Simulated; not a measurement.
A geometry optimisation of CHBClF with PBE0-D4/def2-TZVP

The starting geometry of this gas-phase singlet was optimised with GFN2-xTB; its bonds are those of `F[BH-]=[C+]Cl`.

| atom | x (Å) | y (Å) | z (Å) |
| --- | --- | --- | --- |
| C | -0.5842 | 0.2045 | -0.6402 |
| B | 0.7172 | 0.4545 | -0.1851 |
| Cl | -1.9409 | -0.5561 | -1.0562 |
| F | 1.4425 | 1.5673 | -0.0560 |
| H | 1.1641 | -0.6005 | 0.1205 |

Question: Predict what it relaxes into with PBE0-D4/def2-TZVP.

Answer: It rearranges to `FB=CCl`. Contacts that open: B2–H5 (1.19 → 2.18 Å). Contacts that close: C1–H5 (2.07 → 1.08 Å).

The energy falls by 1.50 eV over 22 steps:

| step | E − E(last) (eV) |
| --- | --- |
| 1 | 1.495 |
| 3 | 1.448 |
| 6 | 1.429 |
| 8 | 1.326 |
| 10 | 0.865 |
| 13 | 0.270 |
| 15 | 0.077 |
| 17 | 0.003 |
| 20 | 0.000 |
| 22 | 0.000 |

Final geometry (Å):

```yaml
atoms:
  - { symbol: C, position_ang: [-0.0093, -0.2868, -0.3794] }
  - { symbol: B, position_ang: [0.7049, 0.8921, -0.2319] }
  - { symbol: Cl, position_ang: [-1.6485, -0.2470, -0.9511] }
  - { symbol: F, position_ang: [1.3637, 1.9789, -0.0957] }
  - { symbol: H, position_ang: [0.3879, -1.2674, -0.1587] }
```

The end wasn't checked by frequencies. Run with an electronic-structure code, 2.8 min on 2 threads of AMD EPYC (Zen 3) (shared host).
